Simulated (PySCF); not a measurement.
Species: SnMeEt3, C7H18Sn.
Bonds: Sn1–C2, Sn1–C6, Sn1–C13, Sn1–C20, C6–C7, C13–C14, C20–C21. Hydrogens: H3, H4, H5 on C2; H8, H9 on C6; H10, H11, H12 on C7; H15, H16 on C13; H17, H18, H19 on C14; H22, H23 on C20; H24, H25, H26 on C21.

The closed-shell ground state was solved at several levels (PySCF, density fitting, gas phase). Isolated species at its PBE0-D3(BJ)/def2-SVP geometry (one conformer only). Atoms past krypton carry effective core potentials; spin–orbit coupling is left out.

```tsv
level	basis functions	HOMO (eV)	LUMO (eV)	gap (eV)	dipole (D)
PBE0/pcSseg-1 (def2-TZVP on Sn)	259	-7.07	0.79	7.86	0.19
CAM-B3LYP/def2-SVPD	316	-8.37	0.88	9.25	0.26
```

(1) Estimate the row for B3LYP/pcSseg-1 (def2-TZVP on Sn), a basis of 259 functions; the other rows only guide the guess.

(2) Over all these levels, which gives the widest orbital gap and which the narrowest?

(3) How far do the dipole and the HOMO energy spread over the levels?

Results:

(1) HOMO -6.85 eV, LUMO 0.48 eV, gap 7.33 eV, dipole 0.21 D.

(2) CAM-B3LYP/def2-SVPD (range-separated hybrid) has the widest, 9.25 eV, and B3LYP/pcSseg-1 (def2-TZVP on Sn) (global hybrid, 20 % exact exchange) the narrowest, 7.33 eV. Functional and basis both differ between the two, so the spread mixes both effects.

(3) The dipole runs from 0.19 to 0.26 D (mean 0.22 D) and the HOMO from -8.37 to -6.85 eV.

Wall time of the runs with 26 atoms in the input: B3LYP/pcSseg-1 Sn:def2-TZVP NMR shielding, 2.7 min; PBE0/pcSseg-1 Sn:def2-TZVP NMR shielding, 3.6 min; TDDFT CAM-B3LYP/def2-SVPD, 6.3 min. They ran on one thread of Intel Xeon at 2.5 GHz. This isn't a like-for-like benchmark. The hosts were shared with other jobs.
